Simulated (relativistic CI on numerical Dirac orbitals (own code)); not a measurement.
Method of calculation: Dirac-Coulomb-Breit CI, orbitals from a KLI potential per configuration, model QED, unscaled Slater integrals (own radial code, finite nucleus).

The strongest absorption lines from the ground level of an ion, among the configurations computed and to levels below about 1760 eV (vacuum wavelength in nm, gf): 1.6101 (0.012), 1.6201 (0.014), 1.6287 (0.0033), 2.0069 (1.6), 2.0556 (0.015), 2.0591 (1.7), 2.1416 (0.011), 2.2188 (0.43).

(1) Which ion is it?
A. Pb LIX
B. Fr LXIV
C. Fr LXVI
D. Fr LXII

## Answers

(1) B. Fr LXIV has 24 electrons and the ground level 3s2.3p6.3d6 3F_4; the strongest line goes to 3s2.3p5.3d7 3F°_4. The pattern of lines fixes the number of electrons, and along that sequence the line energies rise steadily with the charge (about as its square where n changes within one kind of shell, about linearly where n is kept but much faster in heavy ions where fine structure, which grows about as Z⁴, sets the gap, and irregularly where shells cross), which fixes Z. Configurations outside the model, such as inner-shell arrays, can give stronger lines. At this charge energies of transitions that change n are usually good to better than 1 %, and those within a shell (Δn = 0) to a few per cent.

LS names give the leading component of a level, which can be under half, so a name can repeat, a term be missing and a line seem to break the LS rules.

Timing: the calculation behind this took 1.7 s on one thread (processor not recorded).
